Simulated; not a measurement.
All-electron atom: Mt0.5- in [Rn] 5f14 6d8.5 7s1 (fractional occupations, a model configuration). All-electron calculation, scalar-relativistic Kohn-Sham, BLYP, spin-unpolarised, spherical densities, point nucleus. Program: a radial shooting solver on a logarithmic mesh with Libxc functionals.

Radial electron density D(r) = 4 pi r^2 rho(r):

r (bohr)  D(r) (e/bohr)
0.001187          70.63
0.001393          81.74
0.001635          93.82
0.001903          106.0
0.002233          119.2
0.002621          132.3
0.003051          144.1
0.003581          155.0
0.004202          163.5
0.004892          168.5
0.00574           170.0
0.006736          167.4
0.007905          161.2
0.009203          153.6
0.0108            146.1
0.01267           142.5
0.01475           145.6
0.01731           157.6
0.02032           177.6
0.02365           199.9
0.02776           219.3
0.03257           226.6
0.03823           218.3
0.0445            200.1
0.05222           182.6
0.06129           180.3
0.07135           195.8
0.08372           217.9
0.09825           223.8
0.1144            203.8
0.1342            169.8
0.1575            151.1
0.1848            159.5
0.2152            172.9
0.2525            162.7
0.2963            124.2
0.345             86.55
0.4049            68.74
0.4751            69.21
0.5531            68.91
0.6491            58.97
0.7617            44.34
0.8939            32.09
1.041             24.05
1.221             17.82
1.433             12.78
1.668             8.974
1.958             6.035
2.297             3.988
2.675             2.612
3.139             1.582
3.683            0.8833
4.322            0.4475
5.032            0.2120
5.905           0.08577
6.929           0.03044
8.067           0.01005
9.467          0.002740

D(r) has 5 maxima, at r = 0.00560, 0.0323, 0.0944, 0.222, 0.515 bohr, and minima at 0.0128, 0.0575, 0.161, 0.428 bohr, inside which lie 1.78, 10.52, 30.32, 62.85 electrons.

Timing: the calculation behind this took 0.22 s (wall time) on one thread (processor not recorded).
